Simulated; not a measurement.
Charge is removed step by step from the 2s down level of the zinc ion Zn19+, starting from [He] 2s(up 1, down 1) 2p6 3s1. Method: scalar-relativistic Kohn-Sham, PBEsol, spin-polarised, spherical densities, point nucleus; open shells are filled with parallel spins first; computed with a radial shooting solver on a logarithmic mesh with Libxc functionals. At the starting occupation the eigenvalue is -1888.0 eV. Estimate the energy to remove one whole electron from this level, the eigenvalue at the end, and how far E(n) bends from a straight line.

Answer. Delta-SCF 1935.7 eV; final eigenvalue -1983.8 eV; the deviation from the straight line is -11.988 eV at 0.5 electron removed, the largest on the grid computed. Slater's transition state (half an electron removed) gives 1936.0 eV. Integrating minus the eigenvalue over the occupation (Janak's theorem) gives 1936.0 eV. In this scalar-relativistic scheme the density is built from large components alone, so the theorem holds only approximately. The mean slope of the eigenvalue, de/dn, is 95.8 eV per electron.

Time and hardware: 9 timed runs behind this needed 0.06 s of wall time each, on one thread (processor not recorded).
